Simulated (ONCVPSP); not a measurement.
## praseodymium: ONCV pseudisation with LDA (Perdew-Wang 92), scalar-relativistic reference atom.

Pr (Z = 59), optimised norm-conserving Vanderbilt (ONCV), made with ONCVPSP 4.0.1 (LDA (Perdew-Wang 92), scalar-relativistic). Core [Kr] 4d10, reference 4f2 5s2 5p6 5d1 6s2. Waves: 5s+6s: rc 2.85 bohr, ncon 4, nbas 9, qcut 5.2 1/bohr, 2 projectors; 5p: rc 1.85 bohr, ncon 5, nbas 9, qcut 4 1/bohr, 2 projectors, debl 2.3 Ha; 5d: rc 3.30 bohr, ncon 4, nbas 9, qcut 4.2 1/bohr, 1 projector; 4f: rc 1.50 bohr, ncon 5, nbas 10, qcut 10.7 1/bohr, 2 projectors, debl 1.1 Ha. Local part: polynomial inside 1.45 bohr (lpopt 5, dvloc0 -1 Ha). Core correction: polynomial model core, fcfact 0.6.

All-electron outer shells of the reference configuration (LDA (PZ), scalar-relativistic, ld1.x):

```tsv
shell	level (eV)	outermost node (bohr)	outermost maximum (bohr)
4d	-116.80	0.30	0.64
5s	-42.30	0.73	1.33
5p	-24.05	0.79	1.51
4f	-6.44	–	0.68
6s	-3.95	1.77	3.61
5d	-3.13	0.90	2.14
```

Task: Estimate the cutoffs (Ha) at which the residual kinetic energy of the hardest occupied pseudo-wave falls to 1 and 0.1 mHa per electron.

Result: 59 Ha and 121 Ha.

Task: What does a ghost test show?

Result: Ghosts flagged at negative energy: s at -7.3 eV; GHOST(+) flagged for p at 158.7 eV. A true bound ghost makes a file unfit for plane-wave use.

Its largest configuration-test error is -2.2 meV (4f2 5s2 5p6 5d1 6s1). 3 of 4 tests not solved or not reliable.

Run time: the ONCVPSP run behind this took 6 s of wall time on one thread (processor not recorded).
